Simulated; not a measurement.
One change: `[CH3][Zn][N]([SiH3])[SiH3]` becomes `N[Si]N([SiH3])[SiH3]`.

PBE0-D4/def2-TZVP geometries, multiplicity 1. Each molecule was computed in one conformer, which needn't be the lowest.

Scalar relativity is left out up to krypton.

```
                               property  `[CH3][Zn][N]([SiH3])[SiH3]`
    LUMO energy (B3LYP/def2-TZVPP) / eV                         -0.84
    HOMO–LUMO gap (PBE/def2-TZVPP) / eV                          4.61
   HOMO–LUMO gap (PBE0/def2-TZVPP) / eV                          6.68
HOMO–LUMO gap (ωB97M-V/def2-TZVPP) / eV                         10.45
  HOMO–LUMO gap (B3LYP/def2-TZVPP) / eV                          6.23
  LUMO energy (ωB97M-V/def2-TZVPP) / eV                          0.89
```

Problem. What does the change do to each property? (An estimate is asked.)

Solution. The program gave:
| property | `N[Si]N([SiH3])[SiH3]` | shift |
| --- | --- | --- |
| LUMO energy (B3LYP/def2-TZVPP) / eV | -1.13 | -0.29 |
| HOMO–LUMO gap (PBE/def2-TZVPP) / eV | 3.79 | -0.82 |
| HOMO–LUMO gap (PBE0/def2-TZVPP) / eV | 5.65 | -1.03 |
| HOMO–LUMO gap (ωB97M-V/def2-TZVPP) / eV | 9.69 | -0.76 |
| HOMO–LUMO gap (B3LYP/def2-TZVPP) / eV | 5.30 | -0.93 |
| LUMO energy (ωB97M-V/def2-TZVPP) / eV | 0.95 | 0.06 |

With PBE0 the HOMO rises by 0.68 eV and the LUMO falls by 0.35 eV, so the gap narrows by about 1.03 eV. PBE moves the HOMO by 0.49 eV and ωB97M-V by 0.82 eV.

B3LYP here is the variant with VWN-RPA as its local correlation; programs differ in this.

Positive LUMOs are unbound, so they and the gaps depend on the basis.

Wall times of runs on species here (13 to 14 atoms): PBE0-D4/def2-TZVPP single point (2 runs), 4.9 to 5.5 s each on 2 to 4 threads, plus one NVIDIA H100 GPU for one of the runs; PBE0-D4/def2-TZVP vibrational analysis (2 runs), 2.1 to 4.2 min each on 2 to 4 threads, plus one NVIDIA H100 GPU for one of the runs. They ran on AMD EPYC 7R13 or Arm Neoverse V1. The hosts and some GPUs were shared, and the program was a development build.
